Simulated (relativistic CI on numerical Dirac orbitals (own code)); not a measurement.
# Es53+: q coefficients and field-shift factors

Calculated at this level of theory: Dirac-Coulomb-Breit CI, separate exchange-only KLI orbitals for each configuration, derivatives by finite differences, unscaled Slater integrals, QED left out (own radial code, finite nucleus).

Configuration list (outside the closed core [Ar] 3d10): 4s²4p⁶4d¹⁰, 4s²4p⁶4d⁹4f, 4s²4p⁵4d¹⁰4f, 4s4p⁶4d¹⁰4f, 4s²4p⁶4d⁹5s, 4s²4p⁶4d⁹5p. Double excitations out of closed p, d and f shells are left out; levels of such configurations are missing from the list, as are those of other unlisted configurations, and high levels can miss mixing partners.

With x = (α/α₀)² − 1 an excitation energy changes as ω = ω₀ + qx; K = 2q/ω₀ is the relative enhancement. Terms are leading LS components, so labels can repeat. The field-shift factor is F = δν/δ⟨r²⟩ for the transition from the lowest level.

Lowest level 4s²4p⁶4d¹⁰ ¹S0.

| Level | ω₀ (cm⁻¹) | q (cm⁻¹) | K | F (GHz/fm²) |
| --- | --- | --- | --- | --- |
| 4s²4p⁶4d⁹4f ³P°0 | 2521846 | 20270 | 0.0161 | 161 |
| 4s²4p⁶4d⁹4f ³P°1 | 2565115 | 29720 | 0.0232 | 164 |
| 4s²4p⁶4d⁹4f ³H°5 | 2608425 | 15490 | 0.0119 | 164 |
| 4s²4p⁶4d⁹4f ³D°2 | 2620015 | 22470 | 0.0172 | 164 |
| 4s²4p⁶4d⁹4f ³F°3 | 2653982 | 20430 | 0.0154 | 164 |
| 4s²4p⁶4d⁹4f ³G°4 | 2661262 | 17940 | 0.0135 | 165 |
| 4s²4p⁶4d⁹4f ³H°6 | 2775116 | 194500 | 0.14 | 190 |
| 4s²4p⁶4d⁹4f ¹D°2 | 2788671 | 198600 | 0.142 | 191 |
| 4s²4p⁶4d⁹4f ³F°4 | 2838672 | 197600 | 0.139 | 191 |
| 4s²4p⁶4d⁹4f ³G°5 | 2860235 | 196500 | 0.137 | 193 |
| 4s²4p⁶4d⁹4f ³D°3 | 2869146 | 197100 | 0.137 | 193 |
| 4s²4p⁶4d⁹4f ³D°1 | 2964942 | 306400 | 0.207 | 205 |
| 4s²4p⁶4d⁹4f ³H°4 | 3234731 | 673000 | 0.416 | 242 |
| 4s²4p⁶4d⁹4f ³F°2 | 3262048 | 678900 | 0.416 | 242 |
| 4s²4p⁶4d⁹4f ³G°3 | 3325952 | 678100 | 0.408 | 245 |
| 4s²4p⁶4d⁹4f ³P°2 | 3405997 | 851200 | 0.5 | 268 |
| 4s²4p⁶4d⁹4f ³H°5 | 3444201 | 854000 | 0.496 | 270 |
| 4s²4p⁶4d⁹4f ³F°3 | 3481090 | 855900 | 0.492 | 270 |
| 4s²4p⁶4d⁹4f ³G°4 | 3493664 | 857000 | 0.491 | 271 |
| 4s²4p⁶4d⁹4f ¹P°1 | 3661164 | 574200 | 0.314 | 246 |
| 4s²4p⁵4d¹⁰4f ³D1 | 5609502 | 845300 | 0.301 | 362 |
| 4s²4p⁵4d¹⁰4f ³G4 | 5666531 | 845000 | 0.298 | 363 |
| 4s²4p⁵4d¹⁰4f ³D2 | 5672582 | 858000 | 0.302 | 364 |

At this charge energies of transitions that change n are usually good to better than 1 %, and those within a shell (Δn = 0) to a few per cent.
